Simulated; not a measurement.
The same hydrogenolysis along the group C, Si, Ge.

Gas-phase electronic energies from the program, PBE0-D4/def2-TZVP geometries. CBS: MP2 limit from def2 TZ/QZ plus the TZ coupled-cluster correction, frozen cores. This one scheme is used for every species. Functionals use def2-TZVPP. For Ge outer-core shells are correlated without core-valence functions, which leaves a few kJ/mol of doubt a bond. Scalar relativity is left out up to krypton.

```
                                       reaction  CCSD(T)/CBS(def2) (kcal/mol)
            `C[O][ZnH]` + H₂ → `[ZnH2]` + CH₃OH                             ?
     `[SiH3][O][ZnH]` + H₂ → `[ZnH2]` + silanol                          15.5
`[ZnH][O][GeH3]` + H₂ → `[ZnH2]` + `[OH][GeH3]`                          12.5
```

(1) Fill in the missing values. (Best estimate.)

Largest T1 diagnostic: 0.017, for `C[O][ZnH]`.

## Answers

(1) The calculation gave: `C[O][ZnH]` + H₂ → `[ZnH2]` + CH₃OH: +6.5 kcal/mol.

Wall times of runs on species here: PBE0-D4/def2-TZVP vibrational analysis (8 runs), 0.15 to 86 s each. They ran on 2 to 4 threads of various AMD EPYC and Intel Xeon processors (where recorded). Some shared hosts; development build.
